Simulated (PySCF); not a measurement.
PySCF input:

```python
from pyscf import gto, scf, dft

mol = gto.M(
    atom='''
    Bi   -0.00000000   -0.00000000   -1.31947480
    Bi    0.00000000    0.00000000    1.31947480
    ''',
    basis='def2-tzvpd',
    ecp='def2-tzvp',
    charge=-1,
    spin=1,
    symmetry='D2h',
    verbose=4,
)

mf = dft.UKS(mol, xc='m062x').density_fit(auxbasis='def2-universal-jkfit')
mf.grids.level = 4
mf.conv_tol = 1e-9
mf.max_cycle = 100
mf.max_memory = 1500
mf.kernel()
if not mf.converged:
    mf = mf.newton()
    mf.kernel(mf.make_rdm1())
mf.analyze()
```

**Question.** What final total energy does it print?

**Answer.** -429.07087 Eh (M06-2X/def2-TZVPD).

This state (charge -1, doublet) is run at the relaxed geometry of the species with charge 0 and multiplicity 1.
